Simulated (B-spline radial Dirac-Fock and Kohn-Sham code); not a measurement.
# Electron momentum distribution of Cf⁵⁰⁺: Compton profiles

System: Cf⁵⁰⁺, [Kr] 4d10 4f2.

Level of theory: the impulse approximation on Dirac-Fock orbitals of the configuration average with a finite nucleus; a radial B-spline solver. pz is in atomic units of momentum; subshell profiles are per electron, for a selection of subshells; open shells are spread over both j values by their weights.

| pz | J total | J 2p3/2 | J 4d5/2 | J 4f5/2 | J 4f7/2 |
| --- | --- | --- | --- | --- | --- |
| 3.8 | 1.621 | 0.0141 | 0.0478 | 0.0357 | 0.0362 |
| 5.5 | 1.428 | 0.0141 | 0.0441 | 0.0354 | 0.0358 |
| 8 | 1.083 | 0.0140 | 0.0309 | 0.0326 | 0.0328 |
| 11 | 0.7392 | 0.0138 | 0.0133 | 0.0246 | 0.0245 |
| 17 | 0.4012 | 0.0126 | 0.00281 | 0.00835 | 0.00809 |
| 24 | 0.2223 | 0.0102 | 0.00241 | 0.00170 | 0.00159 |
| 34 | 0.1031 | 0.00635 | 0.000918 | 0.000180 | 0.000161 |
| 50 | 0.03764 | 0.00236 | 0.000123 | 8.32e-06 | 6.86e-06 |
| 71 | 0.01436 | 0.000599 | 1.11e-05 | < 1e-6 | < 1e-6 |
| 100 | 0.005606 | 0.000108 | < 1e-6 | < 1e-6 | < 1e-6 |

Q: What is the peak value J(0), and which subshell contributes most to it?

A: J(0) = 1.794. The 4d5/2 subshell gives the largest part, 16 %.

Mean momentum ⟨p⟩ by subshell (a.u.): 1s1/2 127, 2s1/2 44.9, 2p1/2 57.8, 2p3/2 44.5, 3s1/2 22.2, 3p1/2 26.3, 3p3/2 22.4, 3d3/2 26.8, 3d5/2 25.7, 4s1/2 12.9, 4p1/2 14.4, 4p3/2 13.0, 4d3/2 14.7, 4d5/2 14.3, 4f5/2 16.0, 4f7/2 15.8.

Values without a named source are computed, but for edge energies of neutral atoms, which are taken from tables.
